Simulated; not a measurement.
`O=C[SiH2]CS` + NH₃ → `N[SiH2]C=O` + CH₃SH  (ligand exchange at the Si–C bond)

Calculated with an electronic-structure code (gas phase, PBE0-D4/def2-TZVP geometries, no zero-point term in ΔE). CCSD(T)/CBS adds triple-zeta CCSD(T) − MP2 to the extrapolated MP2 energy (def2 sets, frozen cores). This one scheme is used for every species. DFT in def2-TZVPP. Each species was taken in one conformer, which may not be the lowest.

```
             level  ΔE (kJ/mol)
            r2SCAN        -50.3
SCS-MP2/def2-TZVPP        -51.0
```

What does CCSD(T)/CBS give? (Estimate.)

The calculation gave: -46.8 kJ/mol. The listed levels differ from it by -3.5, -4.2 kJ/mol.

Largest T1 diagnostic among the species: 0.014.

In def2-TZVPP, CCSD(T) changes the Hartree–Fock value by +23.5 kJ/mol (the triples alone add +4.1 kJ/mol) and MP2 changes it by +23.5 kJ/mol. The D4 term adds +8.4 kJ/mol with B3LYP and +4.8 kJ/mol with PBE0; it sums over pairs of atoms, weighted by their polarisabilities, and B3LYP, whose exchange is more repulsive, gets the larger term.

B3LYP here is the variant with VWN-RPA as its local correlation; programs differ in this.

CCSD(T)/CBS has its own doubt, a few kJ/mol and more with outer-core shells, so smaller differences from it don't rank the levels.

Wall times of runs on species here (4 to 11 atoms): PBE0-D4/def2-TZVPP single point (4 runs), 0.35 to 3.3 s each; CCSD(T)/def2-TZVPP single point (4 runs), 1.4 s to 2.8 min each. They ran on 2 to 4 threads of various AMD EPYC, Arm Neoverse and Intel Xeon processors. The hosts were shared, so the times are rough. The program was a development build.
